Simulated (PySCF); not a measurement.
Ionisation energy of Ds⁹¹⁺ by level of theory

Ds⁹¹⁺ [Ar] 3d1 [3d3/2^1, M_J = 3/2] → Ds⁹²⁺ [Ar], as a difference of total energies. Calculation: PySCF 2.14, in an uncontracted even-tempered set (14 s from 43 bohr⁻², ratio 2.8; 13 p from 55 bohr⁻², ratio 2.8; 8 d from 55 bohr⁻², ratio 2.8; 3 f from 170 bohr⁻², ratio 3); the two-component X2C-1e Hamiltonian. Correlated levels: [Ne] frozen; the 58 highest virtual spinors dropped. "Screened" scales the spin-orbit matrix elements by Boettger's factors to mimic the two-electron term; Breit and QED terms are absent.

```json
{"method": "GHF (spin-free)", "ionisation energy (eV)": "13926.2"}
{"method": "GMP2 (spin-free)", "ionisation energy (eV)": "13926.0"}
{"method": "GHF (screened spin-orbit)", "ionisation energy (eV)": "14217.4"}
{"method": "GMP2 (screened spin-orbit)", "ionisation energy (eV)": "14217.3"}
```

Breit and QED terms and the two-electron picture change are absent.

The spin-free rows lack the spin-orbit shift.

For comparison: 14200 ± 300 eV (theoretical estimate listed by NIST; NIST Atomic Spectra Database, ionization energies).
